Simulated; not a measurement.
The numbers below are computed, except where a source is named.
Valence configurations of Cm (all share [Rn]). Level of theory: scalar-relativistic Kohn-Sham, PBE, spin-polarised, spherical densities, finite nucleus; open shells are filled with parallel spins first (spin-orbit coupling, left out, can overturn this in heavy ions); Fermi nuclear charge, rms radius 5.8153 fm (a radial shooting solver on a logarithmic mesh with Libxc functionals). Energies are relative to 5f7 6d1 7s2; eigenvalues in eV for spin up.

\begin{tabular}{lrrrrrr}
valence & E (eV) & moment (Bohr magnetons) & e(5f) & e(6d) & e(7p) & e(7s) \\ \hline
5f7 6d1 7s2 & 0.000 & 8 & -8.198 & -2.458 & - & -4.792 \\
5f7 6d2 7s1 & 1.142 & 10 & -7.125 & -2.102 & - & -4.666 \\
5f7 6d1 7s1.5 7p0.5 & 1.283 & 9 & -8.930 & -3.135 & -1.710 & -5.421 \\
5f8 6d1 7s1 & 1.245 & 8 & -3.650 & -1.270 & - & -4.152 \\
5f5 6d1 7s2 7p2 & 25.187 & 8 & -21.677 & -8.342 & -3.299 & -8.536 \\
5f7 6d1 7s1 7p1 & 2.413 & 10 & -9.569 & -3.722 & -2.063 & -5.949 \\
5f8 7s2 & -0.718 & 6 & -4.293 & - & - & -4.048 \\
5f7 6d3 & 3.739 & 10 & -6.450 & -1.758 & - & - \\
5f7 7s2 7p1 & 1.620 & 8 & -10.891 & - & -2.190 & -6.157 \\
5f7 6d1.5 7s1.5 & 0.668 & 9 & -7.660 & -2.291 & - & -4.750 \\
\end{tabular}

NIST lists [Rn] 5f7 6d1 7s2 as the ground configuration; this level of theory puts 5f8 7s2 lower, by 0.718 eV. The energies are those of spherical high-spin densities, not of single terms.

Time and hardware: 10 timed runs behind this needed 0.33 to 0.41 s of wall time each (median 0.34 s), on one thread (processor not recorded).
